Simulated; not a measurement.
## Cost against result

Saddle point of CH₆AlClO, singlet (CH₄AlClO ([CH3][Al]([OH])[Cl]) + H₂ → CH₄AlCl ([CH3][AlH][Cl]) + H₂O (still joined by a long Al–O bond); bonds formed: Al1–H6, O2–H5; bonds broken: H5–H6; bonds weakened to dative contacts: Al1–O2), PBE0-D4/def2-TZVP structure:

Al1  (0.173, -0.018, 0.443)
O2  (1.359, 1.088, -0.452)
C3  (-1.105, -1.018, -0.604)
Cl4  (1.148, -0.863, 2.118)
H5  (0.564, 1.715, 0.237)
H6  (-0.314, 1.629, 0.846)
H7  (2.265, 1.154, -0.135)
H8  (-1.945, -1.354, 0.009)
H9  (-1.505, -0.421, -1.428)
H10  (-0.639, -1.911, -1.033)
(Å)

Barriers are electronic and count from the start structure reached by relaxing down the imaginary mode.

Program: an electronic-structure code. Basis: as named in each row. Cores are frozen in the correlated methods. B3LYP uses VWN-RPA correlation. Extrapolation: Hartree–Fock as exp(−7.88 √X), correlation as X^−2.97.

Times are rough, for one single point on 4 threads of a shared host (Arm Neoverse V1).

The estimate by CCSD(T) at an estimated basis limit (MP2 extrapolated from triple and quadruple zeta, plus CCSD(T) − MP2 in triple zeta) is 111.5 kJ/mol.

```
      method       basis  time (s)  barrier (kJ/mol)  method less estimate
          HF      STO-3G   under 1             140.6                  29.1
      PBE-D4      STO-3G   under 1              44.6                 -66.8
       SPW92    def2-SVP   under 1              42.5                 -68.9
      PBE-D4    def2-SVP   under 1              70.2                 -41.3
    B3LYP-D4       6-31G   under 1             112.2                   0.8
     PBE0-D4    def2-SVP   under 1              78.7                 -32.7
       SPW92  def2-TZVPP         1              58.0                 -53.4
      PBE-D4  def2-TZVPP         2              85.6                 -25.8
     BLYP-D4  def2-TZVPP         2             102.7                  -8.7
    B3LYP-D4  def2-TZVPP         2             106.1                  -5.3
    BHLYP-D4  def2-TZVPP         2             115.3                   3.8
     CCSD(T)    def2-SVP         2              99.0                 -12.4
     PBE0-D4  def2-TZVPP         2              92.7                 -18.7
CAM-B3LYP-D4  def2-TZVPP         2             104.6                  -6.9
   r2SCAN-D4  def2-TZVPP         3              92.3                 -19.2
  RPA on PBE  def2-TZVPP         4             108.9                  -2.6
      B2PLYP  def2-TZVPP         4             109.3                  -2.2
  r2SCAN0-D4  def2-TZVPP         4              98.2                 -13.3
     wB97M-V    def2-SVP         4              87.7                 -23.8
    PBE-QIDH  def2-TZVPP         4             101.9                  -9.6
     wB97X-V  def2-TZVPP         6             105.5                  -5.9
      B97M-V  def2-TZVPP         7              95.3                 -16.1
     wB97M-V  def2-TZVPP         7             107.2                  -4.3
         MP2  def2-QZVPP        15             111.3                  -0.1
     CCSD(T)  def2-TZVPP        69             110.5                  -0.9
```

All methods are single points on the PBE0-D4 structures.

The T1 diagnostic stays at or below 0.011.

Labels in which every atom is bracketed show which atoms are joined, not bond orders.
